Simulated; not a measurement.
Cost and result for the atomization energy of `C[N][SiH2]F` radical (9 atoms, 8 bonds).

```json
{"atom": "C1", "x (Å)": "1.0344", "y (Å)": "0.3995", "z (Å)": "0.8814"}
{"atom": "N2", "x (Å)": "0.4314", "y (Å)": "0.5490", "z (Å)": "-0.3938"}
{"atom": "Si3", "x (Å)": "-0.9746", "y (Å)": "-0.3149", "z (Å)": "-0.8850"}
{"atom": "F4", "x (Å)": "-1.3735", "y (Å)": "0.1564", "z (Å)": "-2.3523"}
{"atom": "H5", "x (Å)": "1.6916", "y (Å)": "1.2429", "z (Å)": "1.1136"}
{"atom": "H6", "x (Å)": "0.3300", "y (Å)": "0.2466", "z (Å)": "1.7121"}
{"atom": "H7", "x (Å)": "1.6733", "y (Å)": "-0.4994", "z (Å)": "0.8591"}
{"atom": "H8", "x (Å)": "-2.1198", "y (Å)": "-0.0077", "z (Å)": "0.0100"}
{"atom": "H9", "x (Å)": "-0.6927", "y (Å)": "-1.7724", "z (Å)": "-0.9451"}
```

The species carries charge 0 and has multiplicity 2. The structure was optimised at the PBE0-D4/def2-TZVP level. It is one conformer, not always the lowest. Program: an electronic-structure code. All runs use 4 threads of an Arm Neoverse V2 on a shared host. Times are those of one run each, without the atoms' runs, and a repeat can differ threefold. Electronic energies, without spin–orbit coupling; frozen cores. CCSD(T)/CBS adds CCSD(T) − MP2 in def2-TZVPP to the MP2 limit, and its time is that of the two runs behind it. T1 = 0.015; ⟨S²⟩ of the reference is 0.76. B3LYP takes the VWN-RPA correlation (the form of Gaussian; ORCA's B3LYP/G). HSE06 is the plane-wave form, built on full-range PBE exchange.

CCSD(T)/CBS is a level of theory with its own doubt, some kJ/mol a heavy atom from the limit and from the frozen cores, so smaller differences don't rank the functionals.

```json
{"level": "PBE0-D4/def2-TZVPP", "functions": "205", "wall time": "4 s", "atomization (kJ/mol)": "3143.6", "difference from CCSD(T)/CBS": "-8.2", "per bond": "-1.0"}
{"level": "CAM-B3LYP-D4/def2-TZVPP", "functions": "205", "wall time": "4.1 s", "atomization (kJ/mol)": "3186.1", "difference from CCSD(T)/CBS": "34.3", "per bond": "4.3"}
{"level": "HSE06-D4/def2-TZVPP", "functions": "205", "wall time": "4.3 s", "atomization (kJ/mol)": "3145.7", "difference from CCSD(T)/CBS": "-6.1", "per bond": "-0.8"}
{"level": "PBE-QIDH/def2-TZVPP", "functions": "205", "wall time": "5.5 s", "atomization (kJ/mol)": "3113.7", "difference from CCSD(T)/CBS": "-38.1", "per bond": "-4.8"}
{"level": "B3LYP-D4/def2-TZVPP (with forces)", "functions": "205", "wall time": "5.5 s", "atomization (kJ/mol)": "3168.6", "difference from CCSD(T)/CBS": "16.8", "per bond": "2.1"}
{"level": "CCSD(T)/def2-SVP", "functions": "85", "wall time": "6.5 s", "atomization (kJ/mol)": "2920.6", "difference from CCSD(T)/CBS": "-231.2", "per bond": "-28.9"}
{"level": "r2SCANh-D4/def2-TZVPP", "functions": "205", "wall time": "7.5 s", "atomization (kJ/mol)": "3141.2", "difference from CCSD(T)/CBS": "-10.6", "per bond": "-1.3"}
{"level": "B97M-V/def2-TZVPP", "functions": "205", "wall time": "11 s", "atomization (kJ/mol)": "3165.1", "difference from CCSD(T)/CBS": "13.3", "per bond": "1.7"}
{"level": "ωB97X-V/def2-TZVPP", "functions": "205", "wall time": "19 s", "atomization (kJ/mol)": "3173.0", "difference from CCSD(T)/CBS": "21.2", "per bond": "2.6"}
{"level": "MP2/def2-QZVPP", "functions": "391", "wall time": "19 s", "atomization (kJ/mol)": "3144.8", "difference from CCSD(T)/CBS": "-7.0", "per bond": "-0.9"}
{"level": "ωB97M-V/def2-TZVPP (with forces)", "functions": "205", "wall time": "21 s", "atomization (kJ/mol)": "3163.7", "difference from CCSD(T)/CBS": "11.9", "per bond": "1.5"}
{"level": "CCSD(T)/def2-TZVPP", "functions": "205", "wall time": "2.9 min", "atomization (kJ/mol)": "3059.5", "difference from CCSD(T)/CBS": "-92.3", "per bond": "-11.5"}
{"level": "CCSD(T)/CBS(def2)", "functions": "–", "wall time": "3.2 min", "atomization (kJ/mol)": "3151.8", "difference from CCSD(T)/CBS": "0.0", "per bond": "0.0"}
```

From BLYP to BHLYP (50 % exact exchange), in def2-TZVPP and without D4, the atomization energy moves by −72.0 kJ/mol: exact exchange takes away binding that semilocal exchange gives to molecules. In def2-TZVPP, CCSD(T) changes the Hartree–Fock value by +755.3 kJ/mol (the triples alone add +38.4 kJ/mol) and MP2 changes it by +784.4 kJ/mol; breaking electron pairs costs correlation energy, which Hartree–Fock lacks. At CCSD(T), def2-SVP lies −231.2 kJ/mol from the extrapolated value and def2-TZVPP −92.3 kJ/mol: correlation converges slowly with the basis, and small sets miss more of it in the bonded molecule than in its fragments.
